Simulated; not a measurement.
Problem. Coulomb parameter of the 4f shell of the gadolinium ion Gd+ in the model configuration [Xe] 4f5 5d1 6s1 6p2, as a second difference U = [E(n + 0.25) + E(n - 0.25) - 2 E(n)] / (0.25)^2 with all orbitals relaxed. "Bare": the charge of the atom changes with n. "Screened": the 6p shell takes up the change at fixed total charge, which measures U(4f,4f) + U(6p,6p) - 2 U(4f,6p). Calculated with a radial shooting solver on a logarithmic mesh with Libxc functionals: scalar-relativistic Kohn-Sham, PBE, spin-unpolarised, spherical densities, finite nucleus; Fermi nuclear charge, rms radius 5.1569 fm. Estimate both.

Solution. U(bare) = 18.672 eV, U(screened by 6p) = 10.860 eV, against the Slater integral F0(4f,4f) = 32.511 eV with frozen orbitals.

Time and hardware: 5 timed runs behind this needed 0.12 to 0.13 s of wall time each (median 0.12 s), on one thread (processor not recorded).
